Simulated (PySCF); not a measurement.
Isomers of C5H10GeN2Si, from PySCF, PBE0-D3(BJ)/def2-SVP geometry optimisation, gas phase. One conformer each, no zero-point energy, no frequencies.

Problem. Which is lower in electronic energy at this level?
A. `[SiH3:1][NH:2][GeH2:3][c:4]1[cH:5][cH:6][n:7][cH:8][cH:9]1` with Si1–N2–Ge3–C4 71°, N2–Ge3–C4–C5 -83°: A = 1727, B = 574.8, C = 490.3 MHz, dipole 2.00 D
B. `[CH2:1]=[CH:2][c:3]1[cH:4][n:5]([GeH3:6])[n:7][c:8]1[SiH3:9]` with C1–C2–C3–C4 -3°: A = 1503, B = 504.8, C = 381.4 MHz, dipole 3.02 D

Solution. A. That is `[SiH3][NH][GeH2][c]1ccncc1`, 36.6 kcal/mol below the other.

```
                    SMILES                                                 mapped SMILES       E (Eh)  relative (kcal/mol)  relative (kJ/mol)  dipole (D)
[SiH3][NH][GeH2][c]1ccncc1    [SiH3:1][NH:2][GeH2:3][c:4]1[cH:5][cH:6][n:7][cH:8][cH:9]1  -2671.26444                  0.0                0.0        2.00
C=Cc1c[n]([GeH3])nc1[SiH3]  [CH2:1]=[CH:2][c:3]1[cH:4][n:5]([GeH3:6])[n:7][c:8]1[SiH3:9]  -2671.20614                 36.6              153.1        3.02
```

As drawn, the lower has an N–H bond, which the higher lacks; the higher has an N–N linkage, an Si–C bond and a C=C bond outside aromatic rings, which the lower lacks.

Timing: of two timed runs behind this (PBE0-D3(BJ)/def2-SVP geometry optimisation; inputs of 19 atoms), the shorter took 10 min of wall time and the longer 16 min, on one thread of Arm Neoverse N1 or Intel Xeon at 2.5 GHz. The hosts were shared with other jobs.
